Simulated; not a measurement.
Starting geometry of a relaxation: C2H9FSi2 (intended: SMILES CC[SiH2][SiH2]F), positions of C1 and F5 exchanged.

```xyz
14

C      2.8039    -1.1440     1.0041
C     -0.8205    -0.6212    -0.0157
Si     0.4185     0.7821     0.0431
Si     2.4757    -0.0412    -0.2284
F     -2.2396    -0.1005     0.1663
H     -2.4960     0.6148    -0.6443
H     -2.3430     0.4044     1.1506
H     -2.9533    -0.9501     0.1275
H     -0.5824    -1.3451     0.7918
H     -0.7348    -1.1355    -0.9961
H      0.3308     1.4608     1.3445
H      0.1282     1.7399    -1.0339
H      3.4529     1.0563    -0.1800
H      2.5595    -0.7206    -1.5296
```
Charge 0, spin multiplicity 1.

Level of theory: PBE0/def2-TZVP, restricted as run.

Convergence was not reached. Cause: geometry relaxation did not converge after 150 steps: max|allowed force component| = 4.78e-2 eV/Å (threshold 4.0e-3). Raise `relax.max_steps` over both its present limit and 150, loosen `relax.f_tol`, or start from a geometry closer to equilibrium. By the last step the structure had come apart into HF, H2 and a C2H6Si2 fragment, so more steps or a looser threshold would not recover the intended molecule.

It made 150 energy evaluations.

Keys are those of the program.
